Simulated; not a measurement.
Isolated molecules relaxed with PBE0-D4/def2-TZVP; ΔE leaves out vibrations. CCSD(T)/CBS is the MP2 limit (def2-TZVPP, def2-QZVPP) plus CCSD(T) − MP2 in def2-TZVPP, frozen cores. This one scheme is used for every species. DFT in def2-TZVPP. B3LYP here is the variant with VWN-RPA as its local correlation; programs differ in this. Each species was taken in one conformer, which may not be the lowest.

Reaction (ligand exchange at a B–N bond): `CNB(F)S` + `BO` → `BOB(F)S` + CH₃NH₂

| level | ΔE (kJ/mol) | difference from CCSD(T)/CBS |
| --- | --- | --- |
| PBE-D4 | 23.6 | 5.8 |
| r2SCAN-D4 | 19.2 | 1.4 |
| PBE0-D4 | 21.8 | 4.0 |
| B3LYP-D4 | 18.3 | 0.5 |
| ωB97X-V | 19.2 | 1.4 |
| ωB97M-V | 19.4 | 1.6 |
| B2PLYP | 18.4 | 0.6 |
| PBE | 23.3 | 5.5 |
| r2SCAN | 19.0 | 1.2 |
| PBE0 | 21.5 | 3.7 |
| B3LYP | 18.1 | 0.3 |
| HF/def2-TZVPP | 7.0 | -10.8 |
| MP2/def2-TZVPP | 20.8 | 3.0 |
| SCS-MP2/def2-TZVPP | 18.7 | 0.9 |
| CCSD/def2-TZVPP | 17.3 | -0.5 |
| CCSD(T)/def2-TZVPP | 18.4 | 0.6 |
| HF/def2-QZVPP | 5.6 | -12.2 |
| MP2/def2-QZVPP | 20.0 | 2.2 |
| SCS-MP2/def2-QZVPP | 18.0 | 0.2 |
| HF/CBS(def2) | 5.5 | -12.3 |
| MP2/CBS(def2) | 20.3 | 2.5 |
| CCSD/CBS(def2) | 16.7 | -1.1 |
| CCSD(T)/CBS | 17.8 | 0 |

Largest T1 diagnostic among the species: 0.014.

In def2-TZVPP, CCSD(T) changes the Hartree–Fock value by +11.4 kJ/mol (the triples alone add +1.1 kJ/mol) and MP2 changes it by +13.8 kJ/mol.

CCSD(T)/CBS has its own doubt, a few kJ/mol and more with outer-core shells, so smaller differences from it don't rank the levels.

Wall-clock times of runs on species here (5 to 10 atoms): PBE0-D4/def2-TZVPP single point (4 runs), 0.65 to 2.7 s each; CCSD(T)/def2-TZVPP single point (4 runs), 2.5 s to 1.8 min each. They ran on 2 to 4 threads of Arm Neoverse V2 or Intel Xeon Platinum 8488C (where recorded). Some hosts were shared, so the times are rough. The program was a development build.
